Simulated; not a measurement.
Values are calculated unless marked as measured or tabulated.
Effect of the nuclear size on neutral hassium, [Rn] 5f14 6d6 7s2. Code: a radial shooting solver on a logarithmic mesh with Libxc functionals. Model: Dirac Kohn-Sham, relativistic LDA (MacDonald-Vosko exchange, VWN5 correlation), spin-unpolarised, spherical densities, finite nucleus; open shells fill j = l - 1/2 first; Fermi nuclear charge, rms radius 5.97 fm. The rms radius is varied about that value; shifts are against it.

rms radius (fm)  total energy shift (eV)  density at nucleus (e/bohr^3)  1s1/2 shift (meV)  2s1/2 shift (meV)  6s1/2 shift (meV)  6p1/2 shift (meV)  7s1/2 shift (meV)  6d5/2 shift (meV)  7p1/2 (empty) shift (meV)
5.1611                              -441                      2.718e+07            -159000             -32300               -142              -12.0              -12.5               5.96                       1.32
5.4833                              -266                      2.583e+07             -96200             -19500              -85.5              -7.23              -7.56               3.59                      0.793
5.9666                                 0                      2.406e+07              0.000              0.000              0.000              0.000              0.000              0.000                      0.000
6.2172                               139                      2.324e+07              50400              10200               44.7               3.81               3.95              -1.88                     -0.414
6.6826                               401                      2.187e+07             145000              29300                128               11.0               11.4              -5.41                      -1.19

Slopes of the eigenvalues against <r^2> in GHz/fm^2, as finite differences over the two radii next to the reference (eigenvalue slopes, not the field-shift constants of lines): 1s1/2 4130000, 2s1/2 835000, 6s1/2 3670, 6p1/2 311, 7s1/2 324, 6d5/2 -154, 7p1/2 (empty) -34.0.

Run times: 5 timed runs behind this took 0.25 s of wall time each, on one thread (processor not recorded).
